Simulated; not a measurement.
The numbers below are computed, except where a source is named.
Correlation energies from several functionals, in hartree. Species: Li2+ 1s1; At73+ [Ne] 3s2; Cs [Xe] 6s1; Ac2+ [Rn] 7s1. Level of theory: non-relativistic Kohn-Sham, PBE, spin-polarised, spherical densities, point nucleus (a radial shooting solver on a logarithmic mesh with Libxc functionals). Every spin shell is full or empty, so the densities are truly spherical. Functionals are evaluated on that one density, not self-consistently.

functional        Li2+     At73+       Cs     Ac2+
PW92         -0.034134   -1.6896  -5.2580  -9.2125
VWN5         -0.034070   -1.6938  -5.2803  -9.2489
Wigner               0  -0.67067  -2.9019  -4.6895
PBE         -0.0061611  -0.51250  -2.9559  -5.4383
PBEsol      -0.0085577  -0.62253  -3.3409  -6.0819
LYP                  0  -0.62027  -2.7802  -4.7573
P86          0.0044700   -1.0925  -3.3563  -6.1158
AM05         -0.029805   -1.5274  -4.9044  -8.6955
OP (B88)             0  -0.61572  -2.6994  -4.6687
TPSS                 0  -0.51785  -2.9562  -5.4339
revTPSS              0  -0.52377  -2.9918  -5.4777
SCAN                 0  -0.53844  -2.9526  -5.4759
r2SCAN               0  -0.54410  -2.9715  -5.4966
Tao-Mo               0  -0.47585  -2.8573  -5.3214

Timing: 4 timed runs behind this took 0.1 to 0.46 s of wall time each, on one thread of Arm Neoverse N1. The hosts were shared, so the times are rough.
